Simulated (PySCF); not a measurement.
## Spinor energies of Np⁷⁴⁺ (neptunium, charge +74)

Start: [Ar] 3d1; 3d3/2 filled at m_j = +3/2. Calculated with PySCF 2.14 in an even-tempered Gaussian basis (15 s from 28 bohr⁻², ratio 2.8; 13 p from 37 bohr⁻², ratio 2.8; 8 d from 37 bohr⁻², ratio 2.8; 3 f from 110 bohr⁻², ratio 3): generalised Hartree-Fock with the X2C-1e Hamiltonian and a Gaussian nucleus; one run each with spin-orbit coupling (SO) switched off, then screened by Boettger's factors.

```csv
spinor shell,electrons,"ε, spin-free (eV)","ε, screened SO (eV)",weight of nominal j (screened SO),"rms radius, screened SO (bohr)"
1s1/2,2,-125759.0,-125675.6,1.000,0.0150
2s1/2,2,-28743.6,-28716.4,1.000,0.0604
2p1/2,2,-24920.4,-27951.6,1.000,0.0505
2p3/2,4,-24920.4,-23845.8,1.000,0.0598
3s1/2,2,-11197.9,-11189.5,1.000,0.149
3p1/2,2,-10086.0,-10886.8,1.000,0.140
3p3/2,4,-10086.0,-9793.2,1.000,0.157
3d3/2,1,-9327.2,-9461.6,1.000,0.132
```

| quantity | spin-free | screened SO |
| --- | --- | --- |
| E (hartree) | -22158.86795 | -22251.04165 |
| M_J | 3/2 | 3/2 |
| ⟨J²⟩ | 3.992 | 3.750 |
| ⟨L²⟩ | 6.000 | 6.167 |
| ⟨S²⟩ | 0.750 | 0.916 |

Each row is a mean over spinors that exchange with the open shell spreads.

Breit and QED terms are absent; they matter most for the inner s and p1/2 levels.

Densities and radii are taken from the X2C orbitals without a picture-change correction, which distorts them close to the nucleus.

Without spin-orbit coupling the j labels of p, d and f shells carry no meaning; the spin-free column gives the mean over the occupied spinors of each nl shell, and its ⟨J²⟩ belongs to a mixture of degenerate components.
